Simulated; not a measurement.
Program: an electronic-structure code.

Basis-set series for `[CH3][In]([F])[SeH]`. Charge 0, multiplicity 1. In takes the def2 core potential. All single points use the PBE0-D4/def2-TZVP geometry. It is one conformer, not always the lowest.

```tsv
functional	basis	functions	energy (Eh)	HOMO (eV)	LUMO (eV)
PBE0-D4	def2-SVP	106	-2731.27690	-7.20	-1.07
PBE0-D4	def2-TZVPP	216	-2731.75549	-7.32	-1.30
ωB97M-V	def2-SVP	106	-2731.45750	-9.32	0.58
ωB97M-V	def2-TZVPP	216	-2731.94106	-9.47	0.33
```

Q: Give the rows for def2-QZVPP. (Estimate.)

A: The calculation gave: 
| functional | basis | functions | energy (Eh) | HOMO (eV) | LUMO (eV) |
| --- | --- | --- | --- | --- | --- |
| PBE0-D4 | def2-QZVPP | 405 | -2731.81608 | -7.34 | -1.39 |
| ωB97M-V | def2-QZVPP | 405 | -2731.99976 | -9.48 | 0.18 |

Positive LUMOs are unbound and depend on the basis. Scalar relativity is left out up to krypton.

Wall-clock times of runs on this molecule (8 atoms): PBE0-D4/def2-SVP single point, 1.2 s; PBE0-D4/def2-TZVP vibrational analysis, 1.9 min. They ran on 4 threads (processor not recorded). The program was a development build.
